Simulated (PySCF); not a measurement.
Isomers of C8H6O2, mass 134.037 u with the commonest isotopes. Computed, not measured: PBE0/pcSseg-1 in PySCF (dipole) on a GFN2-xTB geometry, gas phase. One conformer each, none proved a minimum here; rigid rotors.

Task: Order these by radius of gyration √(Σ m r²/M), smallest first.
A. `[CH2:1]=[C:2]([CH3:3])[C:4]#[C:5][C:6]#[C:7][C:8](=[O:9])[OH:10]` with C7–C8–O10–H 180°
B. phthalide, `O=C1OCC2=CC=CC=C12`
C. `[CH:1]#[C:2]/[CH:3]=[CH:4]/[C:5]#[C:6][C:7](=[O:8])[O:9][CH3:10]` with C6–C7–O9–C10 180°
D. `[cH:1]1[cH:2][o:3][c:4](-[c:5]2[cH:6][cH:7][o:8][cH:9]2)[cH:10]1` with O3–C4–C5–C6 180°
E. `[cH:1]1[cH:2][o:3][c:4](-[c:5]2[cH:6][cH:7][cH:8][o:9]2)[cH:10]1` with O3–C4–C5–C6 0°

Result: B (2.076 Å), E (2.250 Å), D (2.288 Å), C (3.207 Å), A (3.270 Å).

Task: Order these by rotational constant C, smallest first.
A. `[CH2:1]=[C:2]([CH3:3])[C:4]#[C:5][C:6]#[C:7][C:8](=[O:9])[OH:10]` with C7–C8–O10–H 180°
B. `[CH:1]#[C:2]/[CH:3]=[CH:4]/[C:5]#[C:6][C:7](=[O:8])[O:9][CH3:10]` with C6–C7–O9–C10 180°
C. phthalide, `O=C1OCc2ccccc21`
D. `[cH:1]1[cH:2][o:3][c:4](-[c:5]2[cH:6][cH:7][o:8][cH:9]2)[cH:10]1` with O3–C4–C5–C6 180°
E. `[cH:1]1[cH:2][o:3][c:4](-[c:5]2[cH:6][cH:7][cH:8][o:9]2)[cH:10]1` with O3–C4–C5–C6 0°

Result: A (353.0 MHz), B (366.9 MHz), D (720.5 MHz), E (744.7 MHz), C (877.5 MHz).

Task: Order these by dipole moment, smallest first.
A. `[cH:1]1[cH:2][o:3][c:4](-[c:5]2[cH:6][cH:7][o:8][cH:9]2)[cH:10]1` with O3–C4–C5–C6 180°
B. phthalide (`c12c(cccc2)C(=O)OC1`)
C. `O=c1oc(c(cc1)C#C)C`
D. `[CH:1]#[C:2]/[CH:3]=[CH:4]/[C:5]#[C:6][C:7](=[O:8])[O:9][CH3:10]` with C6–C7–O9–C10 180°
E. `[CH2:1]=[C:2]([CH3:3])[C:4]#[C:5][C:6]#[C:7][C:8](=[O:9])[OH:10]` with C7–C8–O10–H 180°
F. `[cH:1]1[cH:2][o:3][c:4](-[c:5]2[cH:6][cH:7][cH:8][o:9]2)[cH:10]1` with O3–C4–C5–C6 0°

Result: F (0.00 D), A (1.02 D), D (1.99 D), E (3.17 D), C (4.27 D), B (5.24 D).

```tsv
SMILES	point group	Ia (u·Å²)	Ib (u·Å²)	Ic (u·Å²)	κ	μa (D)	μb (D)	μc (D)
c1coc(-c2ccco2)c1	C2h	108.25	570.38	678.63	-0.93	0.00	0.00	0.00
O=C1OCc2ccccc21	Cs	181.62	397.47	575.90	-0.59	4.50	2.70	0.00
C#Cc1ccc(=O)oc1C	near Cs	174.93	498.37	670.19	-0.76	4.25	0.36	0.03
C=C(C)C#CC#CC(=O)O	Cs	95.18	1339.54	1431.60	-0.99	2.84	1.43	0.01
c1coc(-c2ccoc2)c1	Cs	107.02	594.41	701.43	-0.94	0.48	0.90	0.00
C#C/C=C/C#CC(=O)OC	Cs	63.35	1317.21	1377.39	-1.00	0.88	1.78	0.00
```

Timing: 6 timed runs behind this (PBE0/pcSseg-1 NMR shielding; inputs of 16 atoms) took 23 s to 1.9 min of wall time each (median 46 s), on one thread of Arm Neoverse N1 (where recorded). Some hosts were shared, so the times are rough.
